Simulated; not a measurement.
Isomers of C$_{4}$H$_{16}$F$_{2}$FeN$_{4}$ (quintet), relaxed with r2SCAN-D4/def2-SVP; total energies from the program at RPA@PBE/def2-TZVP.

```tsv
isomer	description	energy (Eh)
A	trans-FeF2(en)2 (C₄H₁₆F₂FeN₄)	-1844.00361
B	cis-FeF2(en)2 (C₄H₁₆F₂FeN₄)	-1843.99171
```

Correlated methods freeze 15 core orbitals; core or outer-core shells of Fe are correlated, in sets that lack core-valence functions.

Q: Work out the relative energies (1 Eh = 2625.5 kJ/mol) and the Boltzmann populations at 500 K from electronic energies alone (R = 8.314 J/mol/K).

A: ΔE: A 0.0, B 31.2 kJ/mol. RT = 4.16 kJ/mol. Factors exp(−ΔE/RT): A 1, B 0.000553; sum 1.001. Populations: A 99.9 %, B 0.1 %. Zero-point energy, vibrational entropy and symmetry numbers are left out and can shift these; an error of 4 kJ/mol changes a ratio by a factor of 2.6. Over the other density-functional and correlated levels in def2 sets, the gap between A and B ranges from 35 to 39 kJ/mol.

Time and hardware: of two timed runs behind this (inputs of 27 atoms), the shorter took 11 s of wall time and the longer 16 s, on one NVIDIA H100 GPU, with 2 threads of AMD EPYC 7R13. The hosts and some GPUs were shared, and the program was a development build.
